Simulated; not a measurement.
```yaml
crystal:
  periodic: [false, false, false]
  atoms:
    - {symbol: O, position_ang: [-3.523570, 1.587286, -0.978655]}
    - {symbol: Si, position_ang: [-0.036565, 1.242551, -0.180565]}
    - {symbol: C, position_ang: [1.139983, -2.255008, 1.264243]}
    - {symbol: Se, position_ang: [2.823678, -1.725779, -2.759539]}
    - {symbol: H, position_ang: [-4.106435, 3.152203, -2.482970]}
    - {symbol: H, position_ang: [1.281304, 4.192326, 0.707012]}
    - {symbol: H, position_ang: [-0.498538, -3.959019, 1.298050]}
    - {symbol: H, position_ang: [2.946156, -2.396930, 3.020168]}
basis:
  gaussian: {orbitals: cc-pVTZ}
hamiltonian: {xc: {name: wB97X-V}}
output: {forces: true}
```

```sh
$ dft run in.yaml --threads 4 --pin off --events-out ev --progress --plain --max-ram 10444MiB
```

It prints (some lines left out):

```
Functional definition: wB97X-V
1266 factors; their error is unknown
254 factors; integrals over basis functions are off by at most 7.7e-5 eV
mean field evaluation 1: about -76289.7356 eV, gradient 9.2e1 eV
mean field evaluation 2: about -75965.9429 eV, gradient 2.3e2 eV
mean field evaluation 4: about -76166.2214 eV, gradient 1.6e2 eV
mean field evaluation 8: about -76333.0653 eV, gradient 8.0e0 eV
mean field evaluation 16: about -76335.9254 eV, gradient 9.3e-2 eV
mean field evaluation 32: about -76335.9264 eV, gradient 6.2e-8 eV
mean field -76335.92636661 eV, -2805.2935516237 hartree, gradient 8.4e-8 eV, S^2 0.000000; 6 other end points of the search recorded, 0 dependent functions left out
reference -76335.92636333 eV, -2805.2935515031 hartree; 33, 33 occupied and 160, 160 virtual orbitals, 1266 factors
Total energy: -76335.92636333 eV, -2805.2935515031 hartree
Atom 0 at    -3.523570     1.587286    -0.978655 Å, force     0.685501     1.917480    -1.648042 eV/Å
Atom 1 at    -0.036565     1.242551    -0.180565 Å, force    -0.848094     1.684259     0.033925 eV/Å
Atom 2 at     1.139983    -2.255008     1.264243 Å, force    -0.253650    -1.847121     1.548876 eV/Å
Atom 3 at     2.823678    -1.725779    -2.759539 Å, force    -0.059318     0.037568     0.076119 eV/Å
Atom 4 at    -4.106435     3.152203    -2.482970 Å, force     0.967211    -2.140235     2.090500 eV/Å
Atom 5 at     1.281304     4.192326     0.707012 Å, force    -0.727120    -1.589577    -0.492716 eV/Å
Atom 6 at    -0.498538    -3.959019     1.298050 Å, force     2.146576     1.988964     0.118166 eV/Å
Atom 7 at     2.946156    -2.396930     3.020168 Å, force    -1.911107    -0.051337    -1.726828 eV/Å
Dipole moment:     1.375373    -0.756382     0.100464 e Å
```

In this input the geometry is stretched to more than twice its size. Self-consistency was reached. The result belongs to that input, not to the molecule as meant.
